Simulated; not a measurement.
Values are calculated unless marked as measured or tabulated.
All-electron atom: Th2+ in [Rn] 5f1 6d1 (the NIST ground configuration). Level of theory: Dirac Kohn-Sham, OLYP, spin-unpolarised, spherical densities, finite nucleus; open shells fill j = l - 1/2 first; Fermi nuclear charge, rms radius 5.7848 fm (a radial shooting solver on a logarithmic mesh with Libxc functionals).

Unscreened Slater integrals over Kohn-Sham orbitals (hartree). Large and small components are both included. Empty in this configuration: 5f7/2.

| integral | value |
|---|---|
| F0(6d3/2,6d3/2) | 0.31760 |
| F2(6d3/2,6d3/2) | 0.16818 |
| F0(6d3/2,5f5/2) | 0.38005 |
| F2(6d3/2,5f5/2) | 0.14405 |
| G1(6d3/2,5f5/2) | 0.10911 |
| G3(6d3/2,5f5/2) | 0.076690 |
| F0(6d3/2,6p3/2) | 0.36728 |
| F2(6d3/2,6p3/2) | 0.17825 |
| G1(6d3/2,6p3/2) | 0.20087 |
| G3(6d3/2,6p3/2) | 0.12580 |
| F0(6d3/2,6p1/2) | 0.37800 |
| G1(6d3/2,6p1/2) | 0.16143 |
| F0(6d3/2,5f7/2) | 0.37778 |
| F2(6d3/2,5f7/2) | 0.14605 |
| G3(6d3/2,5f7/2) | 0.079905 |
| G5(6d3/2,5f7/2) | 0.058600 |
| F0(5f5/2,5f5/2) | 0.56579 |
| F2(5f5/2,5f5/2) | 0.27367 |
| F4(5f5/2,5f5/2) | 0.17541 |
| F0(5f5/2,6p3/2) | 0.49554 |
| F2(5f5/2,6p3/2) | 0.23184 |
| G2(5f5/2,6p3/2) | 0.17306 |
| G4(5f5/2,6p3/2) | 0.12443 |
| F0(5f5/2,6p1/2) | 0.53435 |
| G2(5f5/2,6p1/2) | 0.21044 |
| F0(5f5/2,5f7/2) | 0.55785 |
| F2(5f5/2,5f7/2) | 0.26936 |
| F4(5f5/2,5f7/2) | 0.17250 |
| G2(5f5/2,5f7/2) | 0.26913 |
| G4(5f5/2,5f7/2) | 0.17238 |
| G6(5f5/2,5f7/2) | 0.12528 |
| F0(6p3/2,6p3/2) | 0.46025 |
| F2(6p3/2,6p3/2) | 0.25255 |
| F0(6p3/2,6p1/2) | 0.48579 |
| G2(6p3/2,6p1/2) | 0.25355 |
| F0(6p3/2,5f7/2) | 0.49062 |
| F2(6p3/2,5f7/2) | 0.23168 |
| G2(6p3/2,5f7/2) | 0.17623 |
| G4(6p3/2,5f7/2) | 0.12616 |
| F0(6p1/2,6p1/2) | 0.51830 |
| F0(6p1/2,5f7/2) | 0.52818 |
| G4(6p1/2,5f7/2) | 0.14944 |
| F0(5f7/2,5f7/2) | 0.55021 |
| F2(5f7/2,5f7/2) | 0.26538 |
| F4(5f7/2,5f7/2) | 0.16984 |
| F6(5f7/2,5f7/2) | 0.12339 |

The run behind this needed 0.26 s (wall time) on one thread of Arm Neoverse N1. The host was shared, so the time is rough.
